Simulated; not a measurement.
Reactions of `B[CH2][GeH2][F]`.

Gas-phase electronic energies from the program, PBE0-D4/def2-TZVP geometries. CCSD(T)/CBS adds triple-zeta CCSD(T) − MP2 to the extrapolated MP2 energy (def2 sets, frozen cores). This one scheme is used for every species. For Ge, Se outer-core shells are correlated without core-valence functions, which leaves a few kJ/mol of doubt a bond. Scalar relativity is left out up to krypton. Each species was taken in one conformer, which may not be the lowest.

**Question.** Order these by ΔE at CCSD(T)/CBS, lowest first. (Best estimate.)
A. `B[CH2][GeH2][F]` + `[CH3][AlH][O][SiH3]` → `[F][GeH2][O][SiH3]` + `B[CH2][AlH][CH3]`
B. `B[CH2][GeH2][F]` + `CNCF` → `BN(C)CF` + `[CH3][GeH2][F]`
C. `B[CH2][GeH2][F]` + `B1N[SiH2]1` → `BN1B[SiH2]1` + `[CH3][GeH2][F]`
D. `B[CH2][GeH2][F]` + `O[SiH]([SiH3])Cl` → `BO[SiH]([SiH3])Cl` + `[CH3][GeH2][F]`
E. `B[CH2][GeH2][F]` + `C[O][GeH]([F])[SeH]` → `B[CH2][GeH2][SeH]` + `C[O][GeH]([F])[F]`
F. `B[CH2][GeH2][F]` + `COC(C)=O` → `C[C](=O)[GeH2][F]` + `BCOC`
G. `B[CH2][GeH2][F]` + HCl → `[F][GeH2][Cl]` + `BC`
H. `B[CH2][GeH2][F]` + H₂S → `[F][GeH2][SH]` + `BC`

**Answer.** B (-30.4 kcal/mol), D (-27.6 kcal/mol), C (-16.9 kcal/mol), G (-14.9 kcal/mol), H (-9.3 kcal/mol), E (-3.2 kcal/mol), A (+20.3 kcal/mol), F (+38.6 kcal/mol).

Largest T1 diagnostic: 0.014, for `B1N[SiH2]1`.

Wall times of runs on species here: PBE0-D4/def2-TZVP vibrational analysis (18 runs), 1.5 s to 3.6 min each. They ran on 2 to 4 threads of various AMD EPYC and Arm Neoverse processors (where recorded). Some shared hosts; development build.
